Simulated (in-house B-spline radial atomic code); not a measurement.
Solving the quasi-particle equation for 6p up of the francium ion Fr⁴⁺

Configuration [Xe] 4f14 5d10 6s2 6p3, highest spin, start PBE0, empty levels kept to 16666.7 hartree. Computed with an all-electron radial atomic-structure program (B-spline basis): all electrons, scalar-relativistic (spin-free one-electron X2C), finite nucleus, each spin shell either full or empty, empty states to l = 9 with an (l + 1/2)⁻⁴ tail; G0W0 by contour deformation at full frequency.

Without the two-electron picture change, the correlation of inner shells comes somewhat too large for so heavy an element.

Spin-orbit coupling, left out, splits p levels strongly here.

Spin-orbit coupling splits this shell strongly; the level is its average.

At the mean-field level ε = -50.187 eV the matrix elements are Σx = -23.644 eV, v_xc = -20.019 eV and Σc(ε) = -0.955 eV, and the slope of the correlation self-energy is dΣc/dω = -0.0425. The quasi-particle energy solves E = ε + Σx − v_xc + Σc(E).

(1) What does the linearised equation give?

(2) How does that compare with the full solution and with static screening?

Answers

(1) Z = 1/(1 − dΣc/dω) = 1/1.0425 = 0.9592. The first-order shift is Σx − v_xc + Σc(ε) = -23.644 − (-20.019) + (-0.955) = -4.580 eV, so E ≈ ε + Z × shift = -50.187 + 0.9592 × (-4.580) = -54.580 eV.

(2) Solving the equation at full frequency dependence gives E = -54.573 eV, where Σc = -0.762 eV and the weight is 0.956; the linearised value is off by 8 meV. Leaving Z out would give -54.767 eV. Static COHSEX puts -2.612 eV in place of Σc and gives -56.424 eV, 1.85 eV deeper.

The run behind this took 9.3 s (wall time) on one thread of Arm Neoverse N1. The host was shared with other jobs, which can slow a run.
